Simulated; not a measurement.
# CH5B2F: structure from calculated spectroscopic constants

These gas-phase data were calculated for one isomer of CH5B2F at B3LYP-D3(BJ)/def2-SVP (harmonic, unscaled wavenumbers; equilibrium rotational constants with average atomic masses):

```
rotational constants            : 21.39, 4.201, 4.14 GHz
all wavenumbers above 1500 cm⁻¹ : 3121, 3000, 2650, 2613, 2562
```

Candidates:

(1) `CBBF`, a singlet
(2) `BB(C)F`, a singlet
(3) `BCBF`, a singlet

Q: Which candidate do the data belong to?

A: Candidate (3). 3 modes lie between 2350 and 2900 cm⁻¹, one for each B–H bond, while (1) has 2, (2) has 2.

The same quantities for all candidates:

|  | rotational constants (GHz) | wavenumbers above 1500 cm⁻¹ | E above the lowest, B3LYP-D3(BJ)/def2-SVP (kcal/mol) |
| --- | --- | --- | --- |
| (1) | 22.51, 3.551, 3.37 | 3126, 3072, 2975, 2543, 2521 | 11.5 |
| (2) | 8.741, 7.368, 4.246 | 3119, 3085, 3012, 2627, 2554 | 10.1 |
| (3) | 21.39, 4.201, 4.14 | 3121, 3000, 2650, 2613, 2562 | 0.0 |

Harmonic stretches to hydrogen usually lie a few per cent above observed fundamentals. Each candidate is one conformer. Programs: an electronic-structure code.

Run times: 6 timed runs behind this (inputs of 9 atoms) took 11 to 51 s of wall time each (median 35 s), on 2 threads of Arm Neoverse V1. Launch command: `dft run input.yaml --threads 2 --pin off --max-ram 4350MiB --events-out events.jsonl --progress --plain --runs-dir runs`. The hosts were shared with other jobs. The program was a development build.
